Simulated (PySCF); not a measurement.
GeSe (SMILES [Ge]=[Se]), singlet, at a GFN2-xTB geometry; HF/6-31G, IEF-PCM(water) run with PySCF.

This input is right and runs as meant.

The PySCF input:
```python
from pyscf import gto, scf, solvent

mol = gto.Mole()
mol.atom = '''
    Ge   -0.00000000   -0.00000000   -1.10899717
    Se    0.00000000    0.00000000    1.04376205
'''
mol.basis = '6-31g'
mol.verbose = 4
mol.build()

mf = scf.RHF(mol)
mf = mf.PCM()
mf.with_solvent.method = 'IEF-PCM'
mf.with_solvent.eps = 78.3553
mf.kernel()
```

It converges to -4474.54308 Eh.

Edit:
```diff
 mf.with_solvent.method = 'IEF-PCM'
-mf.with_solvent.eps = 78.3553
+mf.with_solvent.eps = 'water'
 mf.kernel()
```

Question: Predict the outcome of the edited job.

Answer: Eps was given the solvent's name. The program stops before any SCF cycle: `TypeError: unsupported operand type(s) for -: 'str' and 'float'`.

Edit:
```diff
 mf = mf.PCM()
-mf.with_solvent.method = 'IEF-PCM'
+mf.with_solvent.method = 'IEFPCM-SMD'
 mf.with_solvent.eps = 78.3553
```

Question: What does the program do after this edit?

Answer: The model's name is misspelt. The program stops before any SCF cycle: `RuntimeError: Unknown implicit solvent model: IEFPCM-SMD`.
